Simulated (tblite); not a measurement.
Compound: CH₅O₂Si (doublet state).
Z-matrix (Å and degrees, GFN2-xTB geometry), rows numbered from 1:
```
C 
Si  1  2.0140
O   2  1.5245  1  107.07
O   2  1.6319  1  101.48  3  -130.17
H   1  1.0766  2  106.92  3   -66.04
H   1  1.0774  2  104.11  3    52.67
H   1  1.0772  2  107.32  3   172.31
H   2  1.4688  1   94.08  3   129.69
H   4  0.9524  2  121.10  1   115.76
```

Structure optimised with GFN2-xTB, isolated species. This method treats the open shell by occupation alone, without spin polarisation.

Take the most abundant isotopes and a rigid rotor. The values belong to one conformer with, in the numbering `[CH3:1][Si@H:2]([O:3])[OH:4]`, C1–Si2–O4–H 116°.

Question: What are A, B and C (cm⁻¹)?

Answer: Ia = 75.49, Ib = 79.89, Ic = 135.19 u·Å²; 505379 MHz·u·Å²/I gives 6695, 6326 and 3738 MHz, that is A = 0.22331, B = 0.21102, C = 0.12470 cm⁻¹.

Question: What kind of rotor is it?

Answer: An asymmetric top. Ray's parameter κ = (2B − A − C)/(A − C) = 0.751; −1 is the prolate and +1 the oblate limit.

Question: What does the inertial defect say?

Answer: Not planar: Δ = Ic − Ia − Ib = -20.19 u·Å². For a rigid frame Δ = −2 Σ m c², so Σ m c² = 10.09 u·Å² lies off the ab plane: 5.49 from hydrogen and 4.60 from heavier atoms. The atom farthest from that plane is 1.73 Å away.

Question: Give the coordinates in the principal-axis frame, origin at the centre of mass.

Answer: The sense of each axis is arbitrary; atoms in the order of the calculation.
```
atom  mass (u)   a (Å)   b (Å)   c (Å)
  C1    12.000  -1.752   0.391   0.164
 Si2    27.977   0.141  -0.106  -0.313
  O3    15.995   0.394  -1.499   0.253
  O4    15.995   0.959   1.217   0.179
  H5     1.008  -2.397  -0.282  -0.374
  H6     1.008  -1.803   0.236   1.229
  H7     1.008  -1.891   1.423  -0.113
  H8     1.008  -0.017   0.233  -1.734
  H9     1.008   1.597   1.167   0.884
```

Question: List the rotational levels J(Ka,Kc) to J = 3 (cm⁻¹).

Answer: Above 0(0,0):
J = 1: 1(0,1) 0.3357, 1(1,1) 0.3480, 1(1,0) 0.4343
J = 2: 2(0,2) 0.9319, 2(1,2) 0.9331, 2(1,1) 1.1921, 2(2,1) 1.2290, 2(2,0) 1.3042
J = 3: 3(0,3) 1.7730, 3(1,3) 1.7730, 3(1,2) 2.2301, 3(2,2) 2.2361, 3(2,1) 2.4774, 3(3,1) 2.5511, 3(3,0) 2.6120

For this open shell read J as N, the rotation without spin; fine and hyperfine splittings come on top. Its GFN2-xTB frequencies are all real (lowest 117 cm⁻¹). No vibrational averaging or centrifugal distortion is included, and the geometry carries the error of its method.

The numbers are calculated, not measured.

Wall time of the runs with 9 atoms in the input: GFN2-xTB harmonic vibrations run, 0.12 s; GFN2-xTB geometry optimisation, 0.22 s. They ran on one thread of Arm Neoverse V2. This isn't a like-for-like benchmark. The hosts were shared with other jobs.
